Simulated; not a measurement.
A set of 12 reactions (redistribution), with CCSD(T)/CBS values in kJ/mol:

```tsv
reaction	ΔE
`CB[NH][AlH][CH3]` + `B[Se][SiH2]C` → `B[Se][AlH][CH3]` + `CBN[SiH2]C`	-30.6
`C[CH2][SbH][SH]` + `C[SiH2]O[SiH2]Cl` → `C[SiH2][SbH][SH]` + `CCO[SiH2]Cl`	140.8
`CBS` + `NB[SiH2][SiH3]` → `[SiH3][SiH2]BS` + `CBN`	-4.5
`O[SiH2]BO[SiH3]` + `NC#[C][GeH3]` → `O[SiH2]C#[C][GeH3]` + `NBO[SiH3]`	-257.3
`COB(N)O` + `[F][AlH][F]` → `NBO` + `C[O][Al]([F])[F]`	-12.3
`C[CH2][AlH][CH2]C` + `C=NB(F)Br` → `C=[N][AlH][CH2]C` + `CCB(F)Br`	-34.7
`F[SiH2]C[SiH](F)F` + `[AlH2][SiH3]` → `F[SiH](F)[SiH3]` + `F[SiH2][CH2][AlH2]`	18.1
`CC(C)[Si]Cl` + `C[N](C)[Mg][NH2]` → `CN(C)[Si]Cl` + `C[CH](C)[Mg][NH2]`	-55.2
`COB(N)O` + `FC(F)[SiH3]` → `COBO` + `NC(F)(F)[SiH3]`	116.7
`[OH][SnH]([Cl])[Cl]` + `C#[C][GaH][Cl]` → `C#[C][SnH]([Cl])[Cl]` + `[OH][GaH][Cl]`	-15.7
`O=CB[SiH3]` + `[CH3][Al]([CH3])[CH2]O` → `CBC=O` + `[CH3][Al]([SiH3])[CH2]O`	-33.7
`[SiH3]N[SiH2][SeH]` + `C[SiH2][SnH3]` → `C[SiH2][SiH2][SeH]` + `[SiH3][NH][SnH3]`	83.2
```

Program: an electronic-structure code. Geometries: PBE0-D4/def2-TZVP. ΔE: electronic, gas phase. CCSD(T)/CBS adds triple-zeta CCSD(T) − MP2 to the extrapolated MP2 energy (def2 sets, frozen cores). This one scheme is used for every species. Functionals use def2-TZVPP. B3LYP here is the variant with VWN-RPA as its local correlation; programs differ in this. Elements past krypton have def2 core potentials. For Br, Ga, Ge, Mg, Sb, Se, Sn outer-core shells are correlated without core-valence functions, which leaves a few kJ/mol of doubt a bond. Scalar relativity is left out up to krypton. Each species was taken in one conformer, which may not be the lowest. Close contacts that the SMILES don't draw, and that count in the energies: H···Al 1.94 Å in `B[Se][AlH][CH3]`.

Task: Give the mean, mean absolute and largest difference (level minus CCSD(T)/CBS, kJ/mol) for: PBE-D4, PBE0-D4, B3LYP-D4, ωB97X-V, B2PLYP, PBE0, B3LYP, HF/def2-TZVPP, MP2/def2-TZVPP, SCS-MP2/def2-TZVPP, HF/def2-QZVPP, SCS-MP2/def2-QZVPP, MP2/CBS(def2), CCSD/CBS(def2). (An estimate is asked.)

Result: The calculation gave: 
```
             level  mean  mean absolute  largest
            PBE-D4   0.4            8.4     29.7
           PBE0-D4   0.7            5.8     22.9
          B3LYP-D4   1.6            4.1     12.4
           ωB97X-V   0.8            4.2     15.8
            B2PLYP   0.3            2.4      8.7
              PBE0   0.5            5.7     23.2
             B3LYP   1.1            4.9     13.0
     HF/def2-TZVPP   1.6            7.3    -25.2
    MP2/def2-TZVPP  -0.4            3.2     -8.6
SCS-MP2/def2-TZVPP  -0.3            3.0      7.3
     HF/def2-QZVPP   1.7            7.5    -24.8
SCS-MP2/def2-QZVPP  -0.2            3.2      8.8
     MP2/CBS(def2)  -0.2            3.4    -10.2
    CCSD/CBS(def2)   0.6            1.9     -5.7
```

The largest T1 diagnostic in the set is 0.021, for `O=CB[SiH3]` (customary mark 0.02).

CCSD(T)/CBS is a level of theory with its own doubt, and the functionals carry their triple-zeta basis error, so these figures describe this set and don't rank the functionals.

Wall times of runs on species here (4 to 16 atoms): PBE-D4/def2-TZVPP single point (47 runs), 1.1 to 5.5 s each; B3LYP-D4/def2-TZVPP single point (47 runs), 1.9 to 12 s each; wB97X-V/def2-TZVPP single point (47 runs), 2.5 to 22 s each; MP2/def2-QZVPP single point (43 runs), 8 to 47 s each; PBE0-D4/def2-TZVP relaxation (47 runs), 5.5 s to 3.2 min each; PBE0-D4/def2-TZVP vibrational analysis (37 runs), 21 s to 5.6 min each. They ran on 2 to 4 threads of various AMD EPYC, Arm Neoverse and Intel Xeon processors (where recorded). Some hosts were shared, so the times are rough. The program was a development build.
